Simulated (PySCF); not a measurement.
**Telling isomers of C6H11FO2Si apart by NMR**

Method: coordinates at the GFN2-xTB level, σ from GIAO-PBE0/pcSseg-1, in PySCF 2.14.0 with density-fitted response routines (isolated molecule, a single conformation, non-relativistic Hamiltonian, rapidly exchanging positions averaged).

References, each an isolated molecule treated in the same way: $^{1}$H (σref 31.72) and $^{13}$C (σref 186.93) against TMS. Splittings of carbon signals by F and P are missing where no couplings were computed. Where no couplings were computed, multiplicities follow the n + 1 count of equivalent neighbours, and m marks all less simple cases (inequivalent or close neighbours, rings, F or P nearby). Shifts are as computed. Against solution values, carbons near 30 ppm lie about +3 ppm off and those near 130 ppm about +5 ppm. Of 1211 compounds with measured shifts, 218 miss one by over three times the rms of a fit or turn the order of signals round; such compounds aren't used in these exercises. OH and NH positions are gas-phase values without hydrogen bonding to other molecules.

(1) Tabulate the signals of `CC(=O)/C=C(\CCF)[SiH2]O`, `C[C@]1([SiH2]F)C[C@H](OC=O)C1`, `C=C[C@@]1(C)O[SiH2]OC[C@H]1F`, `C=C(O[SiH2][C@H](C)F)C(C)=O` and their relative energies.

(2) What is the quickest way to tell CC(=O)/C=C(\CCF)[SiH2]O from C=C[C@@]1(C)O[SiH2]OC[C@H]1F?

(3) What is the quickest way to tell C=C[C@@]1(C)O[SiH2]OC[C@H]1F from C=C(O[SiH2][C@H](C)F)C(C)=O?

(4) What is the quickest way to tell C[C@]1([SiH2]F)C[C@H](OC=O)C1 from C=C[C@@]1(C)O[SiH2]OC[C@H]1F?

## Answers

(1) 
```tsv
SMILES	carbon types	δC	δH	E rel. (kcal/mol)
CC(=O)/C=C(\CCF)[SiH2]O	2×C 1×CH 2×CH2 1×CH3	204.3, 175.6, 139.4, 92.1, 38.8, 36.0	6.84 (s, 1H), 5.06 (s, 2H), 4.97 (m, 2H), 3.29 (m, 2H), 2.40 (s, 3H), 2.22 (br s, 1H)	14.0
C[C@]1([SiH2]F)C[C@H](OC=O)C1	1×C 2×CH 2×CH2 1×CH3	163.4, 60.1, 41.0, 24.2, 18.4	8.03 (s, 1H), 6.05 (m, 1H), 5.00 (m, 2H), 2.79 (m, 2H), 2.05 (m, 2H), 1.19 (s, 3H)	0.0
C=C[C@@]1(C)O[SiH2]OC[C@H]1F	1×C 2×CH 2×CH2 1×CH3	148.6, 122.5, 95.3, 81.4, 66.0, 30.3	6.42 (m, 1H), 5.90 (m, 1H), 5.83 (m, 1H), 5.15 (m, 1H), 4.90 (m, 1H), 4.48 (m, 1H), 4.38 (m, 1H), 4.35 (m, 1H), 1.60 (s, 3H)	3.5
C=C(O[SiH2][C@H](C)F)C(C)=O	2×C 1×CH 1×CH2 2×CH3	203.4, 160.0, 110.6, 87.9, 25.6, 20.4	5.66 (m, 1H), 5.51 (m, 1H), 5.29 (m, 1H), 4.94 (m, 1H), 4.68 (m, 1H), 2.49 (s, 3H), 1.46 (m, 3H)	21.9
```

Energies are electronic energies at PBE0/pcSseg-1 on these geometries, without zero-point or thermal terms, each for the one conformer computed, which needn't be the lowest.

(2) Both give the same number of carbon signals, but DEPT or the intensities differ. The first has a ketone carbonyl carbon (C) at 204.3 ppm, the second an allylic fully substituted sp3 carbon bonded to O (C) at 81.4 ppm. Their most deshielded carbons lie at 204.3 and 148.6 ppm. In the proton spectra the most deshielded non-exchanging signals are 6.84 (s, 1H) and 6.42 (m, 1H).

(3) Both give the same number of carbon signals, but DEPT or the intensities differ. The first has an allylic fully substituted sp3 carbon bonded to O (C) at 81.4 ppm, the second a ketone carbonyl carbon (C) at 203.4 ppm. Their most deshielded carbons lie at 148.6 and 203.4 ppm. In the proton spectra the most deshielded non-exchanging signals are 6.42 (m, 1H) and 5.66 (m, 1H).

(4) Count the carbon signals: 5 against 6. The first has a fully substituted sp3 carbon bonded to Si (C) at 18.4 ppm, the second a terminal =CH2 carbon at 122.5 ppm. Their most deshielded carbons lie at 163.4 and 148.6 ppm. In the proton spectra the most deshielded non-exchanging signals are 8.03 (s, 1H) and 6.42 (m, 1H).

Run times: 4 timed runs behind this (PBE0/pcSseg-1 NMR shielding; inputs of 21 atoms) needed 49 s to 1.7 min of wall time each, on one thread of Arm Neoverse N1 or Arm Neoverse V1. The hosts were shared with other jobs.
